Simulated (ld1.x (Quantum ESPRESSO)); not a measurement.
## Pseudopotential generation for protactinium: ultrasoft, PW91, fully relativistic.

- Element: Pa
- Generator: ld1.x (Quantum ESPRESSO) 7.5
- Type: ultrasoft
- Functional: PW91
- Relativity: fully relativistic
- Frozen core: [Xe] 4f14 5d10
- Valence charge: 13
- Reference configuration: 5f2 6s2 6p6 6d2 7s1 7p0
- Partial waves: 6s (bound): rcut 1.90, rcutus 2.76 bohr; 7s (bound): rcut 1.90, rcutus 2.76 bohr; 6p (bound): rcut 2.40, rcutus 3.10 bohr; 7p (bound, empty): rcut 2.40, rcutus 3.10 bohr; 6d (bound): rcut 2.35, rcutus 2.70 bohr; 6d channel at 2.65 Ry: rcut 2.35, rcutus 2.70 bohr; 5f (bound): rcut 1.20, rcutus 1.65 bohr; 5f channel at 0.5 Ry: rcut 1.20, rcutus 1.65 bohr
- Local potential: all-electron potential smoothed inside 1.50 bohr (lloc = -1)
- Core correction: a·sin(br)/r model core inside 1.10 bohr
- Augmentation charge: PSQ, radius 1.10 bohr

Open shells are filled in proportion to 2j + 1 (rel_dist='average').

All-electron outer shells of the reference configuration (PW91, scalar-relativistic, ld1.x):

```csv
shell,level (eV),outermost node (bohr),outermost maximum (bohr)
5p,-196.18,0.41,0.71
5d,-92.34,0.43,0.82
6s,-44.89,0.80,1.39
6p,-21.67,0.91,1.65
7s,-3.88,1.80,3.58
6d,-1.96,1.10,2.49
5f,-1.62,0.45,1.11
7p,-1.07,2.28,5.22
```

Question: Is the overlap operator S = 1 + Σ q|β⟩⟨β| positive definite (Bessel basis up to 400 Ry)?

Answer: No: its lowest eigenvalue is -17.168, in the d3/2 channel, so the generalised eigenproblem breaks down once the basis is large enough.

Its largest configuration-test error is -62 meV (5f2 6s2 6p6 6d1 7s0 7p0). Test run stopped at test 7 of 7 (negative rho), 1 before it not solved. Not counted: 5f2 6s2 6p6 6d0 7s2 7p1 (solver errors, printed error -338 meV).

A Bessel basis up to 400 Ry misses an occupied level by 0.02 Ry, so cutoffs and ghosts were not judged. Its overlap operator is not positive definite in a basis up to 400 Ry (lowest eigenvalue p1/2 -0.47, p3/2 -0.32, d3/2 -17.17), so the file is unfit for use: the generalised eigenproblem breaks down once the basis is large enough, and its test numbers describe a broken file.

Time and hardware: the calculation behind this took 10 s of wall time on one thread (processor not recorded).
